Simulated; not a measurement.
All-electron atom: Rn II in [Hg] 6p5.

Calculated with a radial shooting solver on a logarithmic mesh with Libxc functionals: scalar-relativistic Kohn-Sham, r2SCAN, spin-unpolarised, spherical densities, finite nucleus; meta-GGA in the generalised Kohn-Sham scheme; Fermi nuclear charge, rms radius 5.6915 fm.

Energy parts (eV):
part                       energy
total                  -640821.79
kinetic                 734353.15
electron-nucleus      -1606537.78
Hartree                 242785.64
exchange-correlation    -11422.79

Orbitals (lengths in bohr, moments of r in powers of bohr; <r^-3> diverges for s and p1/2; r(90%) holds 90 % of the orbital's charge):
orbital,occ.,eigenvalue (eV),<r^-3>,<r^4>,r(90%)
1s,2,-98678.50,-,2.787e-07,0.0277
2s,2,-18010.26,-,0.00003937,0.0985
2p,6,-15275.44,35860,0.00003380,0.0948
3s,2,-4437.363,-,0.001397,0.239
3p,6,-3660.944,8493,0.001598,0.248
3d,10,-2914.221,994.5,0.001231,0.233
4s,2,-1072.894,-,0.02948,0.510
4p,6,-817.6661,2144,0.03995,0.551
4d,10,-535.4618,225.4,0.05220,0.591
4f,14,-228.4479,47.90,0.07211,0.639
5s,2,-214.5376,-,0.6278,1.09
5p,6,-140.1483,441.6,1.062,1.25
5d,10,-56.7792,34.52,2.802,1.59
6s,2,-31.4511,-,22.00,2.67
6p,5,-16.2750,53.42,58.76,3.42

The highest occupied level is 6p at -16.275 eV. The density falls to 0.001 e/bohr^3 at r = 4.25 bohr. The electron density at the nucleus is 4.092e+06 e/bohr^3 (large components only).

The run behind this took 0.16 s of wall time on one thread (processor not recorded).
